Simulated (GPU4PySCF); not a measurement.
Al2(mu-NH2)2(OMe)4 (C4H16Al2N2O4), SMILES [O](C)[Al]([NH2])[O]C.C[O][Al]([NH2])[O]C (of the two monomers; the molecule is their bridged dimer), neutral, multiplicity 1.

The structure is a stationary point at B3LYP-D3(BJ)/def2-TZVP. The isomer is the one that the SMILES or the coordinates give; other isomers of the formula were not compared. One conformer was computed; it need not be the lowest.

Computed with CAM-B3LYP/def2-TZVPD run with GPU4PySCF.

Isolated molecule, no solvent.

```json
{
  "total_energy": "-1057.71039 hartree",
  "highest_occupied_level": "-8.86 eV",
  "lowest_empty_level": "0.22 eV",
  "orbital_gap": "9.08 eV",
  "dipole_moment": "0.02 D",
  "quadrupole, principal values (traceless, Buckingham form, about the centre of nuclear charge)": "-12.52, -0.61, 13.14 D·Å",
  "mean_static_polarisability": "124.1 bohr³ (18.39 Å³)",
  "polarisability_principal_values": "106.4, 125.1, 140.8 bohr³"
}
```
